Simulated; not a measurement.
# Nudged elastic band run: FH$_{7}$OW

input.yaml

```yaml
crystal:
  periodic: [false, false, false]
  atoms:
    - { symbol: W, position_ang: [-0.242513, -0.848553, -0.158172] }
    - { symbol: O, position_ang: [-0.400072, -0.594294, 1.651612] }
    - { symbol: H, position_ang: [-0.63833, -0.471898, 2.553078] }
    - { symbol: H, position_ang: [1.338145, -0.320553, -0.389957] }
    - { symbol: H, position_ang: [-0.509379, 1.449017, -0.425324] }
    - { symbol: H, position_ang: [-1.238001, 1.256322, -0.34681] }
    - { symbol: H, position_ang: [0.163343, -2.490376, -0.106389] }
    - { symbol: F, position_ang: [-0.86101, -0.892088, -1.909167] }
    - { symbol: H, position_ang: [1.881577, 2.893837, 2.325286] }
    - { symbol: H, position_ang: [1.93534, 2.173385, 2.134942] }
basis:
  gaussian: { orbitals: def2-SVP }
hamiltonian:
  xc: hf
neb:
  order_check: false
  images: 9
  f_tol: 0.05
  max_iterations: 60
  final_atoms:
    - { symbol: W, position_ang: [0.09700531, 0.12610512, -0.38131151] }
    - { symbol: O, position_ang: [0.28126777, 0.16693681, 2.06694033] }
    - { symbol: H, position_ang: [-0.53396075, 0.3325103, 2.51841191] }
    - { symbol: H, position_ang: [1.57972168, -0.50430388, 0.09615273] }
    - { symbol: H, position_ang: [-0.6731179, 1.50378535, 0.21544282] }
    - { symbol: H, position_ang: [-1.39612984, -0.22312605, 0.31608907] }
    - { symbol: H, position_ang: [0.00431479, -1.43867548, 0.21930102] }
    - { symbol: F, position_ang: [-0.03623847, 0.08517737, -2.20908471] }
    - { symbol: H, position_ang: [1.18942865, 1.32208372, 0.08732625] }
    - { symbol: H, position_ang: [0.91680876, 0.78430575, 2.39983107] }
  initial_path:
    images:
      - { positions_ang: [[-0.242513, -0.848553, -0.158172], [-0.400072, -0.594294, 1.651612], [-0.63833, -0.471898, 2.553078], [1.338145, -0.320553, -0.389957], [-0.509379, 1.449017, -0.425324], [-1.238001, 1.256322, -0.34681], [0.163343, -2.490376, -0.106389], [-0.86101, -0.892088, -1.909167], [1.881577, 2.893837, 2.325286], [1.93534, 2.173385, 2.134942]] }
      - { positions_ang: [[-0.19580742, -0.67956992, -0.12574094], [-0.31289243, -0.47382324, 1.77999258], [-0.68367189, -0.43301457, 2.57241731], [1.41264573, -0.25494892, -0.31791165], [-0.4115552, 1.50247442, -0.34117587], [-1.33612456, 1.00210908, -0.26990863], [0.13113237, -2.33701666, -0.08260122], [-0.69784521, -0.71628789, -1.89646127], [1.76958798, 2.59327764, 1.98181782], [1.75363063, 1.95159906, 2.02867088]] }
      - { positions_ang: [[-0.14910183, -0.51058684, -0.09330989], [-0.22571287, -0.35335248, 1.90837317], [-0.72901378, -0.39413114, 2.59175662], [1.48714645, -0.18934484, -0.24586631], [-0.3137314, 1.55593184, -0.25702775], [-1.43424811, 0.74789616, -0.19300727], [0.09892174, -2.18365733, -0.05881343], [-0.53468041, -0.54048779, -1.88375554], [1.65759896, 2.29271828, 1.63834965], [1.57192126, 1.72981313, 1.92239975]] }
      - { positions_ang: [[-0.10239625, -0.34160376, -0.06087883], [-0.1385333, -0.23288172, 2.03675375], [-0.77435567, -0.3552477, 2.61109592], [1.56164718, -0.12374076, -0.17382096], [-0.21590761, 1.60938926, -0.17287962], [-1.53237167, 0.49368324, -0.1161059], [0.06671111, -2.03029799, -0.03502565], [-0.37151562, -0.36468768, -1.87104981], [1.54560994, 1.99215893, 1.29488147], [1.39021188, 1.50802719, 1.81612863]] }
      - { positions_ang: [[-0.05569066, -0.17262068, -0.02844778], [-0.05135374, -0.11241096, 2.16513434], [-0.81969756, -0.31636427, 2.63043523], [1.6361479, -0.05813669, -0.10177562], [-0.11808381, 1.66284669, -0.08873149], [-1.63049523, 0.23947032, -0.03920454], [0.03450049, -1.87693865, -0.01123786], [-0.20835082, -0.18888757, -1.85834409], [1.43362092, 1.69159957, 0.9514133], [1.20850251, 1.28624125, 1.70985751]] }
      - { positions_ang: [[-0.00898508, -0.0036376, 0.00398328], [0.03582583, 0.00805979, 2.29351492], [-0.86503945, -0.27748084, 2.64977454], [1.71064863, 0.00746739, -0.02973027], [-0.02026001, 1.71630411, -0.00458337], [-1.72861878, -0.0147426, 0.03769683], [0.00228986, -1.72357931, 0.01254992], [-0.04518603, -0.01308747, -1.84563836], [1.3216319, 1.39104021, 0.60794512], [1.02679314, 1.06445532, 1.60358639]] }
      - { positions_ang: [[0.012213, 0.02231094, -0.07307568], [0.08491421, 0.0398352, 2.2482], [-0.79882371, -0.15548261, 2.62350201], [1.68446324, -0.09488686, -0.00455367], [-0.15083159, 1.67380036, 0.03942187], [-1.66212099, -0.05641929, 0.09337528], [0.00269484, -1.66659855, 0.05390014], [-0.04339652, 0.0065655, -1.91832763], [1.29519125, 1.37724891, 0.50382135], [1.00479626, 1.0084254, 1.76283532]] }
      - { positions_ang: [[0.03341108, 0.04825949, -0.15013464], [0.1340026, 0.0716106, 2.20288509], [-0.73260797, -0.03348439, 2.59722949], [1.65827785, -0.19724112, 0.02062293], [-0.28140317, 1.6312966, 0.08342711], [-1.59562321, -0.09809598, 0.14905373], [0.00309983, -1.60961778, 0.09525036], [-0.041607, 0.02621847, -1.9910169], [1.2687506, 1.36345762, 0.39969757], [0.98279939, 0.95239549, 1.92208426]] }
      - { positions_ang: [[0.05460915, 0.07420803, -0.22719359], [0.18309099, 0.103386, 2.15757017], [-0.66639223, 0.08851384, 2.57095696], [1.63209246, -0.29959537, 0.04579953], [-0.41197474, 1.58879285, 0.12743235], [-1.52912542, -0.13977267, 0.20473217], [0.00350482, -1.55263701, 0.13660058], [-0.03981749, 0.04587144, -2.06370617], [1.24230995, 1.34966632, 0.2955738], [0.96080251, 0.89636558, 2.0813332]] }
      - { positions_ang: [[0.07580723, 0.10015657, -0.30425255], [0.23217938, 0.13516141, 2.11225525], [-0.60017649, 0.21051207, 2.54468443], [1.60590707, -0.40194963, 0.07097613], [-0.54254632, 1.5462891, 0.17143759], [-1.46262763, -0.18144936, 0.26041062], [0.0039098, -1.49565625, 0.1779508], [-0.03802798, 0.06552441, -2.13639544], [1.2158693, 1.33587502, 0.19145002], [0.93880564, 0.84033566, 2.24058214]] }
      - { positions_ang: [[0.09700531, 0.12610512, -0.38131151], [0.28126777, 0.16693681, 2.06694033], [-0.53396075, 0.3325103, 2.51841191], [1.57972168, -0.50430388, 0.09615273], [-0.6731179, 1.50378535, 0.21544282], [-1.39612984, -0.22312605, 0.31608907], [0.00431479, -1.43867548, 0.21930102], [-0.03623847, 0.08517737, -2.20908471], [1.18942865, 1.32208372, 0.08732625], [0.91680876, 0.78430575, 2.39983107]] }
```

Launched with:

```bash
$ dft run input.yaml --threads 1 --pin off --max-ram 2048MiB --backend cpu --events-out ev --progress --plain --runs-dir out
```

Output, in part (warnings, iteration lines):

```
NEB end point (image 0): max|allowed force component| = 9.037e-3 eV/Å (the criterion of neb.relax_end_points is 1.000e-2)
NEB end point (image 10): max|allowed force component| = 1.051e-2 eV/Å (the criterion of neb.relax_end_points is 1.000e-2)
NEB iter   1: max|band force component| = 1.054e1 eV/Å  barrier→ = 7.6928 eV  barrier← = 7.4192 eV  Δτ_max = 0.2000 Å  (694 SCF iters)
NEB iter   2: max|band force component| = 6.119e0 eV/Å  barrier→ = 5.1775 eV  barrier← = 4.9039 eV  Δτ_max = 0.2000 Å  (481 SCF iters)
NEB iter   3: max|band force component| = 1.123e1 eV/Å  barrier→ = 4.9826 eV  barrier← = 4.7090 eV  Δτ_max = 0.1026 Å  (435 SCF iters)
NEB iter   4: max|band force component| = 5.176e0 eV/Å  barrier→ = 3.9793 eV  barrier← = 3.7057 eV  Δτ_max = 0.2000 Å  (435 SCF iters)
NEB iter   5: max|band force component| = 2.294e0 eV/Å  barrier→ = 3.3031 eV  barrier← = 3.0295 eV  Δτ_max = 0.2000 Å  (442 SCF iters)
NEB iter   6: max|band force component| = 1.482e0 eV/Å  barrier→ = 3.0036 eV  barrier← = 2.7300 eV  Δτ_max = 0.2000 Å  (444 SCF iters)
NEB iter   7: max|band force component| = 3.194e0 eV/Å  barrier→ = 3.0505 eV  barrier← = 2.7769 eV  Δτ_max = 0.1000 Å  (449 SCF iters)
NEB iter   8: max|band force component| = 1.679e0 eV/Å  barrier→ = 2.5011 eV  barrier← = 2.2275 eV  Δτ_max = 0.1028 Å  (443 SCF iters)
NEB iter   9: max|band force component| = 1.026e0 eV/Å  barrier→ = 2.0143 eV  barrier← = 1.7407 eV  Δτ_max = 0.1000 Å  (445 SCF iters)
NEB iter  10: max|band force component| = 1.030e0 eV/Å  barrier→ = 1.8116 eV  barrier← = 1.5380 eV  Δτ_max = 0.1007 Å  (445 SCF iters)
NEB iter  11: max|band force component| = 1.596e0 eV/Å  barrier→ = 1.5328 eV  barrier← = 1.2592 eV  Δτ_max = 0.0505 Å  (447 SCF iters)
NEB iter  12: max|band force component| = 1.328e0 eV/Å  barrier→ = 1.4312 eV  barrier← = 1.1575 eV  Δτ_max = 0.0502 Å  (455 SCF iters)
NEB iter  13: max|band force component| = 1.377e0 eV/Å  barrier→ = 1.4335 eV  barrier← = 1.1599 eV  Δτ_max = 0.1005 Å  (470 SCF iters)
NEB iter  14: max|band force component| = 1.462e0 eV/Å  barrier→ = 1.3864 eV  barrier← = 1.1128 eV  Δτ_max = 0.0503 Å  (480 SCF iters)
NEB iter  15: max|band force component| = 1.088e0 eV/Å  barrier→ = 1.3230 eV  barrier← = 1.0494 eV  Δτ_max = 0.0500 Å  (461 SCF iters)
NEB iter  16: max|band force component| = 8.248e-1 eV/Å  barrier→ = 1.2719 eV  barrier← = 0.9983 eV  Δτ_max = 0.0501 Å  (472 SCF iters)
NEB iter  17: max|band force component| = 9.350e-1 eV/Å  barrier→ = 1.2071 eV  barrier← = 0.9335 eV  Δτ_max = 0.1003 Å  (493 SCF iters)
NEB iter  18: max|band force component| = 7.133e-1 eV/Å  barrier→ = 1.1381 eV  barrier← = 0.8645 eV  Δτ_max = 0.0500 Å  (477 SCF iters)
NEB iter  19: max|band force component| = 9.281e-1 eV/Å  barrier→ = 1.1240 eV  barrier← = 0.8504 eV  Δτ_max = 0.0508 Å  (478 SCF iters)
NEB iter  20: max|band force component| = 1.139e0 eV/Å  barrier→ = 1.0841 eV  barrier← = 0.8105 eV  Δτ_max = 0.1006 Å  (502 SCF iters)
NEB iter  21: max|band force component| = 1.318e0 eV/Å  barrier→ = 1.0722 eV  barrier← = 0.7986 eV  Δτ_max = 0.2000 Å  (488 SCF iters)
NEB iter  22: max|band force component| = 1.913e0 eV/Å  barrier→ = 1.0842 eV  barrier← = 0.8105 eV  Δτ_max = 0.1002 Å  (521 SCF iters)
NEB iter  23: max|band force component| = 8.171e-1 eV/Å  barrier→ = 1.1132 eV  barrier← = 0.8395 eV  Δτ_max = 0.2000 Å  (523 SCF iters)
NEB iter  24: max|band force component| = 1.255e0 eV/Å  barrier→ = 1.2794 eV  barrier← = 1.0057 eV  Δτ_max = 0.1003 Å  (557 SCF iters)
NEB iter  25: max|band force component| = 1.330e0 eV/Å  barrier→ = 1.3369 eV  barrier← = 1.0633 eV  Δτ_max = 0.0503 Å  (556 SCF iters)
NEB iter  26: max|band force component| = 9.545e-1 eV/Å  barrier→ = 1.3420 eV  barrier← = 1.0684 eV  Δτ_max = 0.0506 Å  (517 SCF iters)
NEB iter  27: max|band force component| = 1.317e0 eV/Å  barrier→ = 1.3187 eV  barrier← = 1.0451 eV  Δτ_max = 0.1023 Å  (536 SCF iters)
NEB iter  28: max|band force component| = 1.642e0 eV/Å  barrier→ = 1.2135 eV  barrier← = 0.9399 eV  Δτ_max = 0.1009 Å  (556 SCF iters)
NEB iter  29: max|band force component| = 4.275e0 eV/Å  barrier→ = 1.0444 eV  barrier← = 0.7708 eV  Δτ_max = 0.0503 Å  (549 SCF iters)
NEB iter  30: max|band force component| = 1.682e0 eV/Å  barrier→ = 0.8890 eV  barrier← = 0.6154 eV  Δτ_max = 0.1011 Å  (544 SCF iters)
NEB iter  31: max|band force component| = 1.506e0 eV/Å  barrier→ = 0.8427 eV  barrier← = 0.5691 eV  Δτ_max = 0.1006 Å  (563 SCF iters)
NEB iter  32: max|band force component| = 3.990e0 eV/Å  barrier→ = 0.8756 eV  barrier← = 0.6020 eV  Δτ_max = 0.0501 Å  (572 SCF iters)
NEB iter  33: max|band force component| = 1.900e0 eV/Å  barrier→ = 0.9056 eV  barrier← = 0.6319 eV  Δτ_max = 0.1015 Å  (564 SCF iters)
NEB iter  34: max|band force component| = 8.265e-1 eV/Å  barrier→ = 0.9503 eV  barrier← = 0.6766 eV  Δτ_max = 0.2000 Å  (556 SCF iters)
NEB iter  35: max|band force component| = 8.754e-1 eV/Å  barrier→ = 1.0629 eV  barrier← = 0.7893 eV  Δτ_max = 0.2000 Å  (575 SCF iters)
NEB iter  36: max|band force component| = 5.300e-1 eV/Å  barrier→ = 0.8469 eV  barrier← = 0.5733 eV  Δτ_max = 0.2000 Å  (545 SCF iters)
NEB iter  37: max|band force component| = 9.767e-1 eV/Å  barrier→ = 0.7919 eV  barrier← = 0.5183 eV  Δτ_max = 0.1031 Å  (581 SCF iters)
NEB iter  38: max|band force component| = 6.216e-1 eV/Å  barrier→ = 0.7841 eV  barrier← = 0.5105 eV  Δτ_max = 0.1002 Å  (547 SCF iters)
NEB iter  39: max|band force component| = 2.871e-1 eV/Å  barrier→ = 0.7765 eV  barrier← = 0.5029 eV  CI = image 9  Δτ_max = 0.2000 Å  (542 SCF iters)
NEB iter  40: max|band force component| = 7.038e-1 eV/Å  barrier→ = 0.7821 eV  barrier← = 0.5085 eV  CI = image 9  Δτ_max = 0.1014 Å  (560 SCF iters)
NEB iter  41: max|band force component| = 4.787e-1 eV/Å  barrier→ = 0.7868 eV  barrier← = 0.5132 eV  CI = image 9  Δτ_max = 0.1003 Å  (585 SCF iters)
NEB iter  42: max|band force component| = 3.288e-1 eV/Å  barrier→ = 0.7931 eV  barrier← = 0.5195 eV  CI = image 9  Δτ_max = 0.2000 Å  (546 SCF iters)
NEB iter  43: max|band force component| = 3.637e-1 eV/Å  barrier→ = 0.8050 eV  barrier← = 0.5314 eV  CI = image 9  Δτ_max = 0.1007 Å  (565 SCF iters)
NEB iter  44: max|band force component| = 2.356e-1 eV/Å  barrier→ = 0.8056 eV  barrier← = 0.5319 eV  CI = image 9  Δτ_max = 0.1004 Å  (584 SCF iters)
NEB iter  45: max|band force component| = 4.291e-1 eV/Å  barrier→ = 0.7999 eV  barrier← = 0.5263 eV  CI = image 9  Δτ_max = 0.0501 Å  (589 SCF iters)
NEB iter  46: max|band force component| = 3.953e-1 eV/Å  barrier→ = 0.7962 eV  barrier← = 0.5226 eV  CI = image 9  Δτ_max = 0.0501 Å  (542 SCF iters)
NEB iter  47: max|band force component| = 4.842e-1 eV/Å  barrier→ = 0.7932 eV  barrier← = 0.5196 eV  CI = image 9  Δτ_max = 0.1001 Å  (545 SCF iters)
NEB iter  48: max|band force component| = 6.313e-1 eV/Å  barrier→ = 0.7855 eV  barrier← = 0.5119 eV  CI = image 9  Δτ_max = 0.2000 Å  (557 SCF iters)
NEB iter  49: max|band force component| = 8.462e-1 eV/Å  barrier→ = 0.7672 eV  barrier← = 0.4935 eV  CI = image 9  Δτ_max = 0.1022 Å  (583 SCF iters)
NEB iter  50: max|band force component| = 9.757e-1 eV/Å  barrier→ = 0.7577 eV  barrier← = 0.4840 eV  CI = image 9  Δτ_max = 0.1007 Å  (548 SCF iters)
NEB iter  51: max|band force component| = 1.179e0 eV/Å  barrier→ = 0.7508 eV  barrier← = 0.4772 eV  CI = image 9  Δτ_max = 0.2000 Å  (544 SCF iters)
NEB iter  52: max|band force component| = 1.882e0 eV/Å  barrier→ = 0.7382 eV  barrier← = 0.4646 eV  CI = image 9  Δτ_max = 0.2000 Å  (554 SCF iters)
NEB iter  53: max|band force component| = 2.483e0 eV/Å  barrier→ = 0.7311 eV  barrier← = 0.4575 eV  CI = image 9  Δτ_max = 0.2000 Å  (584 SCF iters)
NEB iter  54: max|band force component| = 2.541e0 eV/Å  barrier→ = 0.7283 eV  barrier← = 0.4547 eV  CI = image 9  Δτ_max = 0.2000 Å  (574 SCF iters)
NEB iter  55: max|band force component| = 4.982e0 eV/Å  barrier→ = 0.7275 eV  barrier← = 0.4539 eV  CI = image 8  Δτ_max = 0.2000 Å  (609 SCF iters)
NEB iter  56: max|band force component| = 2.352e0 eV/Å  barrier→ = 0.8682 eV  barrier← = 0.5946 eV  CI = image 9  Δτ_max = 0.1997 Å  (578 SCF iters)
NEB iter  57: max|band force component| = 1.959e0 eV/Å  barrier→ = 0.7735 eV  barrier← = 0.4998 eV  CI = image 9  Δτ_max = 0.2000 Å  (569 SCF iters)
NEB iter  58: max|band force component| = 1.392e0 eV/Å  barrier→ = 0.7353 eV  barrier← = 0.4617 eV  CI = image 9  Δτ_max = 0.2000 Å  (596 SCF iters)
NEB iter  59: max|band force component| = 1.269e0 eV/Å  barrier→ = 0.7296 eV  barrier← = 0.4560 eV  CI = image 9  Δτ_max = 0.2000 Å  (566 SCF iters)
NEB iter  60: max|band force component| = 5.751e0 eV/Å  barrier→ = 1.0334 eV  barrier← = 0.7597 eV  CI = image 2  Δτ_max = 0.2000 Å  (563 SCF iters)
Error: NEB band did not converge after 60 iterations: max|band force component| = 5.75e0 eV/Å (threshold 5.0e-2); raise `neb.max_iterations` in a new run, which can start from the last band evaluated (`neb.initial_path`, with `crystal.atoms` and `neb.final_atoms` set to its first and last images), …
```

The run ended unconverged. The band didn't meet its force threshold, so its energies are provisional: the largest band force was still 5.75 eV/Å, and over the last iterations the top moved between 0.73 and 1.03 eV. Neighbouring images lie up to 5.6 Å apart, so the band is torn or far too coarse. Inner images lie below an end point, which means an intermediate or an end that isn't the lowest structure nearby. The orbitals stay closed-shell, which can raise the energy where a bond breaks towards radicals; this wasn't checked here.

Final band (atoms are numbered from 1 in the order of the input):

```csv
image,path coordinate (Å),energy (eV),H5–H6 (Å),H9–H10 (Å),W1–H9 (Å)
0,0.00,0.00,0.76,0.75,4.97
1,3.97,0.03,0.76,0.75,6.17
2,7.95,1.03,1.75,0.76,6.36
3,11.47,0.40,2.32,0.74,5.49
4,14.61,0.02,2.69,0.75,5.11
5,17.73,0.00,2.53,0.75,4.80
6,20.86,-0.02,0.76,0.75,3.70
7,24.00,-0.01,0.75,0.76,2.32
8,27.13,0.73,0.75,2.52,1.72
9,30.27,0.73,0.75,2.52,1.72
10,35.87,0.27,1.87,2.39,1.69
```

Run time: 14 min on 1 thread of Arm Neoverse V2, on a shared host, peak memory 0.19 GiB.
